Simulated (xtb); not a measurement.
xtb input:

```bash
xtb mol.xyz --gfn 2 --ohess tight --chrg 0 --uhf 0
```
mol.xyz:
```
9

C     -0.93254187     0.36975476     0.00367440
C      0.28489249    -0.45354651    -0.25776588
N      1.42436991     0.04631343     0.34800648
C      2.37580313     0.48533392     0.84201299
H     -0.81340274     1.32565439    -0.28265316
H     -1.08319880     0.32176191     1.12365957
H     -1.80853987    -0.08952233    -0.47860668
H      0.12029197    -1.52669997     0.04250994
H      0.40716248    -0.55798237    -1.36280219
```

Which total energy does the run end on?

-11.81625 Eh (GFN2-xTB).
